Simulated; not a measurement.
Reactions of CH₅BClN (`NCBCl`).

Isolated molecules relaxed with PBE0-D4/def2-TZVP; ΔE leaves out vibrations. CCSD(T)/CBS adds triple-zeta CCSD(T) − MP2 to the extrapolated MP2 energy (def2 sets, frozen cores). This one scheme is used for every species. DFT in def2-TZVPP. Triplets are unrestricted, without spin–orbit coupling. For Se outer-core shells are correlated without core-valence functions, which leaves a few kJ/mol of doubt a bond. Scalar relativity is left out up to krypton. One conformer a species, not always the lowest. Close contacts that the SMILES don't draw, and that count in the energies: O···B 1.66 Å in `BC(O)O`; O···B 1.70 Å in `BC(O)OBCl`.

| reaction | MP2/CBS(def2) (kJ/mol) | B2PLYP (kJ/mol) | CCSD(T)/CBS(def2) (kJ/mol) |
| --- | --- | --- | --- |
| `NCBCl` + NH₃ → `NBCN` + HCl | -25 | -31 | -29 |
| `NCBCl` + `BC(O)O` → `BC(O)OBCl` + CH₃NH₂ | -120 | -124 | -120 |
| `NCBCl` + H₂Se → `ClB[SeH]` + CH₃NH₂ | -75 | -70 | -70 |
| `NCBCl` + `CCBO` → `CCB(O)BCl` + CH₃NH₂ | 36 | 35 | 31 |
| `NCBCl` + H–F → `FCBCl` + NH₃ | 30 | 12 | 23 |
| `NCBCl` + H₂S → `SCBCl` + NH₃ | -33 | -25 | -28 |
| `NCBCl` + `CC(=O)O` → `CC(=O)OBCl` + CH₃NH₂ | -95 | -100 | -96 |
| `NCBCl` + `FB[SiH3]` → `NC[SiH2]BF` + `BCl` | 25 | 27 | 25 |
| `NCBCl` → `NBCl` + `[CH2]` (triplet) | 272 | 251 | 264 |

Largest T1 diagnostic: 0.015, for `CC(=O)O`.

Wall-clock times of runs on species here (2 to 13 atoms): PBE0-D4/def2-TZVPP single point (22 runs), 0.15 to 5.5 s each; PBE0-D4/def2-TZVP vibrational analysis (21 runs), 1.2 s to 4 min each. They ran on 2 to 4 threads of various AMD EPYC, Arm Neoverse and Intel Xeon processors (where recorded). Some hosts were shared, so the times are rough. The program was a development build.
